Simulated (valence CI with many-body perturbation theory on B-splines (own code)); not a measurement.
E1 line list for Rf II

Calculated by configuration interaction combined with many-body perturbation theory (CI+MBPT): three valence electrons over a frozen Dirac-Fock core [Rn] 5f14, radial functions for each j: 7 s, 7 p, 8 d, 6 f, 4 g, 1 h, with the one-electron correlation potential Σ1 (screened to all orders), the two-electron term Σ2, the three-electron term Σ3, Breit, model QED; selected single and double excitations, second order for the rest, scaled by the run's own slope (own B-spline code, finite nucleus).

For open d shells near neutrality this method errs by about 400 cm⁻¹ on average, and by 1,000 to 3,000 in the worst levels.

Lines 101 to 150 of 590 in falling wavelength, among levels below 11.121 eV, chosen from the strongest by gf and those to the six lowest levels. Wavelengths and rates use the calculated energies, so an error of 400 cm⁻¹ moves a line at 429.5 nm by 1.7 % and its rate by three times that or more. Electric multipoles are in the length gauge, E1 and E2 with the static RPA response of the core. Weak lines are less certain than strong ones. Lines between different terms over intervals too small for the method are left out, as are lines whose strength nearly cancels. Where a level lies close to another of its J and parity, the split of strength between their lines is uncertain. The highest levels of a list are the least certain.

Names give the largest LS component (configuration and term), which can be under half, so a name can repeat, a term be missing and a line seem to break the LS rules; names also repeat where a configuration has a term twice. Letters in brackets count levels of one name in rising energy.

| λ vac (nm) | Upper | Lower | A (s⁻¹) | S (a.u.) with core polarisation | S without |
| --- | --- | --- | --- | --- | --- |
| 429.5 | 6d 7s 7p 4P°_5/2 [a] | 6d2 7s 4F_5/2 | 9.13e+06 | 2.14e+00 | 2.79e+00 |
| 424.6 | 6d2 7p 2D°_5/2 [a] | 6d2 7s 2P_3/2 | 1.24e+07 | 2.81e+00 | 3.41e+00 |
| 423.6 | 6d2 7p 4G°_5/2 | 6d2 7s 2F_5/2 | 8.68e+06 | 1.95e+00 | 2.52e+00 |
| 423.3 | 6d2 7p 4D°_5/2 | 6d3 4F_7/2 | 5.28e+07 | 1.19e+01 | 1.41e+01 |
| 422.5 | 6d 7s 7p 4P°_1/2 | 6d2 7s 4P_3/2 | 4.56e+07 | 3.40e+00 | 3.87e+00 |
| 422.0 | 6d2 7p 4P°_3/2 | 6d3 4P_5/2 | 4.35e+07 | 6.46e+00 | 7.40e+00 |
| 421.6 | 6d 7s 7p 4P°_3/2 | 6d2 7s 4P_5/2 | 2.74e+07 | 4.05e+00 | 4.69e+00 |
| 420.8 | 6d 7s 7d 2D_3/2 | 6d2 7p 2D°_5/2 [a] | 1.93e+07 | 2.85e+00 | 2.94e+00 |
| 420.4 | 6d 7s 7p 2F°_5/2 [a] | 6d2 7s 4F_7/2 | 8.42e+06 | 1.85e+00 | 2.23e+00 |
| 420.1 | 6d 7s 8s 4D_1/2 | 6d 7s 7p 4P°_1/2 | 5.84e+07 | 4.27e+00 | 4.17e+00 |
| 419.6 | 7s 7p2 4P_3/2 | 6d 7s 7p 4P°_3/2 | 1.28e+07 | 1.87e+00 | 2.53e+00 |
| 419.5 | 7s2 7p 2P°_3/2 [b] | 6d2 7s 4F_5/2 | 2.50e+07 | 3.64e+00 | 4.53e+00 |
| 419.0 | 7s 7p2 4P_1/2 | 7s2 7p 2P°_3/2 [b] | 6.58e+07 | 4.78e+00 | 5.85e+00 |
| 418.0 | 6d2 7p 2D°_5/2 [a] | 6d2 7s 2F_7/2 | 1.34e+07 | 2.90e+00 | 3.28e+00 |
| 414.7 | 6d 7s 7p 2F°_7/2 [a] | 6d2 7s 2D_5/2 | 7.44e+06 | 2.09e+00 | 2.34e+00 |
| 411.7 | 6d2 8s 4F_3/2 | 6d2 7p 4F°_5/2 | 2.23e+07 | 3.07e+00 | 3.07e+00 |
| 410.9 | 6d 7s 8s 4D_1/2 | 6d 7s 7p 4P°_3/2 | 6.13e+07 | 4.20e+00 | 4.14e+00 |
| 409.4 | 6d2 7p 2G°_7/2 [a] | 6d3 4F_9/2 | 3.56e+07 | 9.64e+00 | 1.15e+01 |
| 406.5 | 6d 7s 8s 2D_5/2 [a] | 6d 7s 7p 2F°_7/2 [a] | 5.14e+07 | 1.02e+01 | 1.01e+01 |
| 403.6 | 6d 7s 7p 4F°_7/2 | 6d2 7s 4F_5/2 | 2.27e+06 | 5.90e-01 | 7.56e-01 |
| 403.2 | 6d 7s 8s 4D_3/2 | 6d 7s 7p 4P°_3/2 | 3.36e+07 | 4.35e+00 | 4.18e+00 |
| 402.8 | 6d 7s 8s 2D_5/2 [b] | 6d 7s 7p 2F°_7/2 [b] | 2.88e+07 | 5.57e+00 | 5.40e+00 |
| 402.0 | 6d2 7p 2F°_7/2 [a] | 6d3 2H_9/2 | 4.53e+07 | 1.16e+01 | 1.34e+01 |
| 397.8 | 6d2 7p 4F°_9/2 | 6d3 4F_9/2 | 1.53e+07 | 4.76e+00 | 5.51e+00 |
| 395.4 | 6d 7s 7p 4F°_5/2 | 6d 7s2 2D_5/2 | 5.45e+06 | 9.97e-01 | 1.30e+00 |
| 395.0 | 6d2 7p 2F°_7/2 [c] | 6d3 2F_7/2 | 1.66e+07 | 4.05e+00 | 4.71e+00 |
| 394.0 | 6d 7s 7p 2F°_7/2 [a] | 6d2 7s 2G_9/2 | 7.69e+07 | 1.86e+01 | 2.16e+01 |
| 393.6 | 6d 7s 8s 4D_5/2 | 6d 7s 7p 4D°_7/2 | 1.11e+08 | 2.00e+01 | 2.01e+01 |
| 391.8 | 6d 7s 8s 4D_7/2 | 6d 7s 7p 4P°_5/2 [b] | 9.10e+06 | 2.16e+00 | 2.09e+00 |
| 391.3 | 6d2 7p 4D°_3/2 [b] | 6d3 4F_5/2 | 6.00e+07 | 7.10e+00 | 8.26e+00 |
| 390.5 | 6d 7s 7p 2F°_5/2 [b] | 6d2 7s 2G_7/2 | 2.57e+07 | 4.53e+00 | 5.12e+00 |
| 389.8 | 6d 7s 7d 4D_5/2 | 6d 7s 7p 2F°_7/2 [b] | 1.04e+07 | 1.82e+00 | 1.75e+00 |
| 388.7 | 6d 7s 7d 4D_3/2 [b] | 6d2 7p 4F°_3/2 | 1.84e+07 | 2.14e+00 | 2.36e+00 |
| 387.8 | 7s2 8s 2S_1/2 | 7s2 7p 2P°_3/2 [b] | 5.61e+07 | 3.23e+00 | 2.95e+00 |
| 387.1 | 6d2 7p 2G°_9/2 [b] | 6d3 2H_11/2 | 1.87e+07 | 5.37e+00 | 6.20e+00 |
| 387.1 | 7s2 7p 2P°_3/2 [b] | 6d2 7s 4F_3/2 | 8.19e+06 | 9.38e-01 | 1.20e+00 |
| 385.9 | 6d 7s 7p 4D°_7/2 | 6d2 7s 4F_9/2 | 6.70e+07 | 1.52e+01 | 1.79e+01 |
| 382.8 | 6d 7p2 4F_3/2 | 6d 7s 7p 2D°_3/2 [c] | 1.83e+07 | 2.03e+00 | 2.52e+00 |
| 378.2 | 6d 7s 8s 2D_5/2 [a] | 6d2 7p 4G°_7/2 | 1.32e+07 | 2.12e+00 | 2.09e+00 |
| 377.6 | 6d2 7p 2G°_7/2 [b] | 6d3 4F_9/2 | 1.64e+07 | 3.50e+00 | 4.21e+00 |
| 377.4 | 6d 7s 8s 4D_3/2 | 6d 7s 7p 4D°_5/2 | 8.87e+07 | 9.42e+00 | 9.46e+00 |
| 377.1 | 6d 7s 7d 2G_7/2 [a] | 6d 7s 7p 2F°_7/2 [a] | 1.15e+07 | 2.42e+00 | 2.58e+00 |
| 376.9 | 6d2 7p 4P°_5/2 | 6d3 4P_5/2 | 3.24e+07 | 5.14e+00 | 5.95e+00 |
| 376.3 | 6d2 7p 4G°_11/2 | 6d3 4F_9/2 | 6.65e+06 | 2.10e+00 | 2.41e+00 |
| 374.0 | 7s 7p2 4P_1/2 | 6d 7s 7p 4D°_1/2 | 7.40e+07 | 3.82e+00 | 5.06e+00 |
| 373.6 | 6d2 7p 2F°_7/2 [b] | 6d3 2G_9/2 | 1.41e+08 | 2.91e+01 | 3.36e+01 |
| 373.1 | 6d 7s 7d 4S_3/2 | 6d2 7p 4F°_3/2 | 3.79e+07 | 3.89e+00 | 4.21e+00 |
| 372.8 | 7s2 7p 2P°_3/2 [a] | 6d 7s2 2D_5/2 | 3.03e+07 | 3.10e+00 | 3.70e+00 |
| 370.7 | 6d2 7p 2D°_5/2 [d] | 6d3 2D_5/2 [a] | 1.12e+07 | 1.69e+00 | 1.98e+00 |
| 369.8 | 6d2 7p 2H°_11/2 | 6d3 2H_11/2 | 3.67e+07 | 1.10e+01 | 1.29e+01 |

Timing: the run behind this took 2.4 min of wall time on one thread of Intel Xeon at 2.3 GHz. The host was shared, so the time is rough.
